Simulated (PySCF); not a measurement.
A mixed set of molecules.

All values: PBE0/def2-SVPD (PySCF) at PBE0-D3(BJ)/def2-SVP geometries, gas phase, one conformer each. Core orbitals are frozen in the response; Δα² is half the sum of the squared differences of the principal polarisabilities.

Question: Rank by mean static polarisability, lowest first.
A. `CCO/C(OC)=C(\C)CF`
B. `F[C@H]1[C@H](CCC)OCCO1`
C. `C(/F)(C)=C(/C(OC)OC)C`
D. `CO[C@@H]1CC[C@H](CF)CO1`

Answer: D (13.47 Å³), B (13.72 Å³), C (14.40 Å³), A (14.74 Å³).

Question: Rank by HOMO energy, lowest first.
A. `CCO[C@@H]1C[C@H]1[C@@H](F)OC`
B. `CO[C@@H]1CC[C@H](CF)CO1`
C. `COC(/C(C)=C(\F)C)OC`
D. `FC/C(=C(\OC)OCC)C`
E. `C[C@H](F)C(=O)OC(C)(C)C`
F. `CCC[C@@H]1OCCO[C@H]1F`

Answer: E (-7.92 eV), B (-7.71 eV), F (-7.27 eV), A (-7.04 eV), C (-6.89 eV), D (-6.54 eV).

Question: Rank by HOMO–LUMO gap, lowest first.
A. `CO[C@@H]1CC[C@H](CF)CO1`
B. `CC[C@@]1(O[C@H](C)F)CCO1`
C. `CCO[C@@H]1C[C@H]1[C@@H](F)OC`
D. `C[C@H](F)C(=O)OC(C)(C)C`
E. `COC(OC)/C(C)=C(/C)F`
F. `CCO/C(OC)=C(\C)CF`

Answer: F (6.97 eV), E (7.26 eV), C (7.77 eV), D (7.94 eV), A (8.34 eV), B (8.55 eV).

All values together:

```
                      SMILES   formula  μ (D)  HOMO (eV)  LUMO (eV)  α (Å³)  Δα (Å³)  electrons  α per electron (Å³)  ΔSCF removal energy (eV)
    CC[C@@]1(O[C@H](C)F)CCO1  C7H13FO2   2.00      -7.86       0.69   13.49     2.41         80                0.169                      9.79
CCO[C@@H]1C[C@H]1[C@@H](F)OC  C7H13FO2   2.01      -7.04       0.73   13.84     2.95         80                0.173                      8.91
           CCO/C(OC)=C(\C)CF  C7H13FO2   3.20      -6.54       0.43   14.74     5.68         80                0.184                      8.37
       CCC[C@@H]1OCCO[C@H]1F  C7H13FO2   2.06      -7.27       0.77   13.72     3.69         80                0.172                      9.15
         COC(OC)/C(C)=C(/C)F  C7H13FO2   1.05      -6.89       0.37   14.40     4.00         80                0.180                      8.77
     C[C@H](F)C(=O)OC(C)(C)C  C7H13FO2   1.06      -7.92       0.01   13.77     3.05         80                0.172                      9.84
     CO[C@@H]1CC[C@H](CF)CO1  C7H13FO2   1.91      -7.71       0.64   13.47     2.77         80                0.168                      9.58
```

Conformers: `[CH3:1][CH2:2][C@@:3]1([O:4][C@H:5]([CH3:6])[F:7])[CH2:8][CH2:9][O:10]1` with C1–C2–C3–O4 -56°, C2–C3–O4–C5 -70°, C3–O4–C5–C6 -158°; `[CH3:1][CH2:2][O:3][C@@H:4]1[CH2:5][C@H:6]1[C@@H:7]([F:8])[O:9][CH3:10]` with C1–C2–O3–C4 -71°, C2–O3–C4–C5 165°, C5–C6–C7–F8 32°, C6–C7–O9–C10 171°; `[CH3:1][CH2:2][O:3]/[C:4]([O:5][CH3:6])=[C:7](\[CH3:8])[CH2:9][F:10]` with C1–C2–O3–C4 178°, C2–O3–C4–O5 -57°, O3–C4–O5–C6 -58°, C4–C7–C9–F10 -123°; `[CH3:1][CH2:2][CH2:3][C@@H:4]1[O:5][CH2:6][CH2:7][O:8][C@H:9]1[F:10]` with C1–C2–C3–C4 177°, C2–C3–C4–O5 -63°, C3–C4–O5–C6 179°, C4–O5–C6–C7 58°, O5–C6–C7–O8 -56°, C6–C7–O8–C9 57°; `[CH3:1][O:2][CH:3]([O:4][CH3:5])/[C:6]([CH3:7])=[C:8](/[CH3:9])[F:10]` with C1–O2–C3–O4 -165°, O2–C3–O4–C5 64°, O2–C3–C6–C7 66°; `[CH3:1][C@H:2]([F:3])[C:4](=[O:5])[O:6][C:7]([CH3:8])([CH3:9])[CH3:10]` with C1–C2–C4–O5 -63°, C2–C4–O6–C7 180°; `[CH3:1][O:2][C@@H:3]1[CH2:4][CH2:5][C@H:6]([CH2:7][F:8])[CH2:9][O:10]1` with C1–O2–C3–C4 -175°, C5–C6–C7–F8 180°, O2–C3–C4–C5 -69°, C3–C4–C5–C6 -52°, C4–C5–C6–C7 176°, C5–C6–C9–O10 -55°.

By how much does the ΔSCF value exceed −ε(HOMO) over the species that have both?

By 1.83 to 1.93 eV, 1.88 eV on average, over 7 species.

Cost: 7 timed runs behind this (TDDFT PBE0/def2-SVPD; inputs of 23 atoms) took 2.6 to 14 min of wall time each (median 7 min), on one thread of various Arm Neoverse processors. The hosts were shared with other jobs.
